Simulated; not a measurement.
Values are calculated unless marked as measured or tabulated.
All-electron atom: Cf IV in [Rn] 5f9 (the NIST ground configuration). Code: a radial shooting solver on a logarithmic mesh with Libxc functionals. Model: Dirac Kohn-Sham, BP86, spin-unpolarised, spherical densities, finite nucleus; open shells fill j = l - 1/2 first; Fermi nuclear charge, rms radius 5.84 fm (estimated from 0.836 A^(1/3) + 0.57 fm).

Radial electron density D(r) = 4 pi r^2 rho(r):

r (bohr)  D(r) (e/bohr)
0.001662          58.58
0.002217          78.74
0.002981          102.7
0.004008          127.2
0.005345          147.1
0.007187          157.6
0.009662          154.6
0.01289           143.1
0.01733           137.5
0.0233            153.7
0.03107           182.8
0.04177           190.9
0.05616           165.9
0.07491           160.1
0.1007            187.9
0.1354            166.7
0.1806            122.7
0.2428            138.2
0.3264            117.3
0.4354            61.28
0.5854            48.27
0.787             37.90
1.05              22.50
1.411             12.96
1.897             5.481
2.531             1.310
3.402            0.1340
4.574          0.005158

D(r) has 4 maxima, at r = 0.00779, 0.0383, 0.108, 0.263 bohr, and minima at 0.0165, 0.0675, 0.189 bohr, inside which lie 2.11, 10.82, 30.27 electrons.

Cost: the calculation behind this took 0.26 s of wall time on one thread (processor not recorded).
